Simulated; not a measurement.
# C2H7NSi: structure from calculated spectroscopic constants

These gas-phase data were calculated for one isomer of C2H7NSi at PBE0-D3(BJ)/def2-SVP (harmonic, unscaled wavenumbers; equilibrium rotational constants with average atomic masses):

* rotational constants: 14.59, 3.322, 3.014 GHz
* all wavenumbers above 1500 cm⁻¹: 3175, 3169, 3075, 3063, 2967, 2238, 2171, 1795, 1508

Candidates:

(1) `C/C=N\[SiH3]`, a singlet
(2) `C=C[SiH2]N`, a singlet
(3) `C1C[SiH2]N1`, a singlet
(4) `C=N[SiH2]C`, a singlet

Question: Which structure fits?

Answer: Candidate (4). No mode falls between 3250 and 3800 cm⁻¹, where the N–H stretch of (2), (3) would stand. 2 modes lie between 2000 and 2380 cm⁻¹, one for each Si–H bond, while (1) has 3.

The same quantities for all candidates:

```
     rotational constants (GHz)                           wavenumbers above 1500 cm⁻¹  E above the lowest, PBE0-D3(BJ)/def2-SVP (kcal/mol)
(1)          14.6, 3.268, 2.805        3180, 3135, 3052, 3012, 2247, 2246, 2175, 1823                                                  7.3
(2)         10.23, 4.138, 3.097  3711, 3612, 3237, 3159, 3136, 2220, 2175, 1684, 1544                                                  0.0
(3)         9.896, 6.483, 4.326        3699, 3178, 3112, 3047, 3005, 2197, 2182, 1514                                                  1.0
(4)         14.59, 3.322, 3.014  3175, 3169, 3075, 3063, 2967, 2238, 2171, 1795, 1508                                                  3.2
```

Each candidate is one conformer. Programs: an electronic-structure code.

Timing: 8 timed runs behind this (inputs of 11 atoms) took 22 s to 1.8 min of wall time each (median 75 s), on 2 threads of Intel Xeon at 2.7 GHz. Launch command: `dft run input.yaml --threads 2 --pin off --max-ram 4350MiB --events-out events.jsonl --progress --plain --runs-dir runs`. The hosts were shared with other jobs. The program was a development build.
